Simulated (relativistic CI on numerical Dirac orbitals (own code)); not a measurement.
## Ts⁴³⁺: sensitivity of the levels to the model

Base calculation: Dirac-Coulomb-Breit CI, KLI orbitals optimised for each configuration, a model potential for QED, unscaled Slater integrals.

CI space (outside the closed core [Kr] 4d10 4f14): 5s²5p⁶5d⁶, 5s²5p⁶5d⁵5f, 5s²5p⁵5d⁷, 5s²5p⁴5d⁸, 5s²5p⁶5d⁵5g, 5s²5p⁶5d⁵6s, 5s5p⁶5d⁷, 5s²5p⁶5d⁴5f6s, 5s²5p⁶5d⁴6s², 5s²5p⁶5d⁵6p, 5p⁶5d⁸, 5s²5p⁶5d⁵6d, 5s²5p⁶5d⁵7s, 5s5p⁶5d⁵6s², 5s5p⁶5d⁶6s, 5p⁶5d⁷6s. Levels of other configurations are missing.

The lowest level and the first level of each name with at least 55 % of one term (blank where a level has no safe partner in the second run):

```
         Level  Base (cm⁻¹)  Shift (cm⁻¹)
 5s²5p⁶5d⁶ ³F4            0             0
 5s²5p⁶5d⁶ ³P0        75623            +3
 5s²5p⁶5d⁶ ³G5       418071            -1
 5s²5p⁶5d⁶ ³H6       421597            -2
 5s²5p⁶5d⁶ ³P1       476945            +2
 5s²5p⁶5d⁶ ³F3       483392            +2
 5s²5p⁶5d⁶ ⁵D2       792592            -1
 5s²5p⁶5d⁶ ⁵D0       798347             0
 5s²5p⁶5d⁶ ³H5       828182            -2
 5s²5p⁶5d⁶ ¹I6       841259            -2
 5s²5p⁶5d⁶ ¹S0      1001284            +5
5s²5p⁵5d⁷ ⁵G°6      1871621          +856
5s²5p⁵5d⁷ ³P°0      1896812          +846
```

At this charge energies of transitions that change n are usually good to better than 1 %, and those within a shell (Δn = 0) to a few per cent.

**Question.** One thing was changed in a second run, which moved the levels as shown. Which?
A. QED terms removed
B. one mean potential for all configurations
C. P86 correlation estimate
D. configuration mixing switched off
E. Breit term removed

**Answer.** C. P86 correlation estimate. A correlation estimate moves all levels of a configuration together before mixing; mixed levels move by a weighted share.

LS names give the leading component of a level, which can be under half, so a name can repeat, a term be missing and a line seem to break the LS rules.

Time and hardware: two timed runs behind this took 3.8 s of wall time each, on one thread (processor not recorded).
